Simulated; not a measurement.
Minus the highest occupied eigenvalue as an estimate of the ionisation energy, Tl60+ to Tl79+. The LB94 potential has the -1/r tail that LDA and GGA lack but no energy functional. Method: scalar-relativistic Kohn-Sham, LB94 model potential, spin-polarised, spherical densities, finite nucleus; open shells are filled with parallel spins first (spin-orbit coupling, left out, can overturn this in heavy ions); Fermi nuclear charge, rms radius 5.4759 fm; computed with a radial shooting solver on a logarithmic mesh with Libxc functionals.

species  configuration     HOMO  -e(HOMO) (eV)  <r> (bohr)  IE, NIST (eV)    kind
Tl60+         [Ar] 3d3    3d up         6322.7       0.150           6392  theory
Tl61+         [Ar] 3d2    3d up         6476.7       0.149           6560  theory
Tl62+         [Ar] 3d1    3d up         6631.6       0.148           6714  theory
Tl63+             [Ar]       3p         7296.8       0.166           7146  theory
Tl64+     [Ne] 3s2 3p5  3p down         7435.9       0.165           7281  theory
Tl65+     [Ne] 3s2 3p4  3p down         7575.5       0.164           7430  theory
Tl66+     [Ne] 3s2 3p3    3p up         7737.0       0.163           7570  theory
Tl67+     [Ne] 3s2 3p2    3p up         7879.0       0.163           8260  theory
Tl68+     [Ne] 3s2 3p1    3p up         8021.3       0.162           8420  theory
Tl69+         [Ne] 3s2       3s         8772.1       0.163           8730  theory
Tl70+         [Ne] 3s1    3s up         8921.2       0.162           8880  theory
Tl71+             [Ne]       2p        19624.7      0.0612          19070  theory
Tl72+     [He] 2s2 2p5  2p down        19998.9      0.0608          19440  theory
Tl73+     [He] 2s2 2p4  2p down          20371      0.0605          19840  theory
Tl74+     [He] 2s2 2p3    2p up          20834      0.0601          20210  theory
Tl75+     [He] 2s2 2p2    2p up          21218      0.0598          22780  theory
Tl76+     [He] 2s2 2p1    2p up          21600      0.0594          23250  theory
Tl77+         [He] 2s2       2s          23907      0.0661          23850  theory
Tl78+         [He] 2s1    2s up          24281      0.0658        24234.1  theory
Tl79+             [He]       1s          96981      0.0162        96783.2  theory

Reference values: NIST Atomic Spectra Database (exp. = measured, semi-emp. = semi-empirical, theory = theoretical value adopted there). Open shells are spherical and high-spin; term and fine-structure splittings are not resolved. Spin-orbit splitting is averaged out at the scalar-relativistic level.

Cost: 20 timed runs behind this took 0.04 to 0.18 s of wall time each (median 0.12 s), on one thread (processor not recorded).
